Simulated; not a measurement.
A search over several starts for the lowest SCF solution of Nb(NEt)Cl3 (C₂H₅Cl₃NNb) at the given spin, in a small basis.

```yaml
crystal:
  periodic: [false, false, false]
  atoms:
    - {symbol: Nb, position_ang: [0.471353, 0.027013, -2.104477]}
    - {symbol: N, position_ang: [0.507975, 0.010549, -0.371752]}
    - {symbol: C, position_ang: [0.478744, -0.003818, 1.059284]}
    - {symbol: C, position_ang: [-0.949828, -0.028696, 1.606364]}
    - {symbol: H, position_ang: [1.043496, -0.886257, 1.412156]}
    - {symbol: H, position_ang: [1.019231, 0.886690, 1.429447]}
    - {symbol: H, position_ang: [-0.934979, -0.039208, 2.707449]}
    - {symbol: H, position_ang: [-1.509423, 0.858943, 1.274150]}
    - {symbol: H, position_ang: [-1.485123, -0.924581, 1.256746]}
    - {symbol: Cl, position_ang: [2.674637, 0.032331, -2.811433]}
    - {symbol: Cl, position_ang: [-0.656910, 1.954112, -2.711081]}
    - {symbol: Cl, position_ang: [-0.659174, -1.887119, -2.746833]}
basis:
  gaussian: {orbitals: def2-SVP}
magnetization: {spin_polarized: true, initial_magnetization: 0}
hamiltonian: {xc: pbe0, dispersion: d4}
output: {orbitals: {seedname: orbitals}}
```

```sh
$ dft run in.yaml --threads 4 --pin off --events-out ev --progress --plain --max-ram 8704MiB
```

It prints (some lines left out):

```
Functional definition: PBE0
1500 factors; integrals over basis functions are off by at most 1.1e-3 eV
mean field evaluation 1: about -42727.3921 eV, gradient 5.0e1 eV
mean field evaluation 2: about -42599.3438 eV, gradient 1.7e2 eV
mean field evaluation 4: about -42737.6389 eV, gradient 1.7e1 eV
mean field evaluation 8: about -42739.2575 eV, gradient 1.3e0 eV
mean field evaluation 16: about -42739.2676 eV, gradient 2.1e-4 eV
mean field -42739.26759375 eV, -1570.6391143544 hartree, gradient 8.3e-5 eV, S^2 0.000000; 0 other end points of the search recorded, 0 dependent functions left out
reference -42739.26764983 eV, -1570.6391164153 hartree; 44, 44 occupied and 108, 108 virtual orbitals, 1500 factors
Total energy: -42739.60789772 eV, -1570.6516202946 hartree
```

Hardware: 4 threads of Arm Neoverse V2 on a shared host. Wall time 4.7 s, peak host memory 0.72 GiB.

In the def2 sets Nb takes a core potential; there is no spin–orbit coupling.
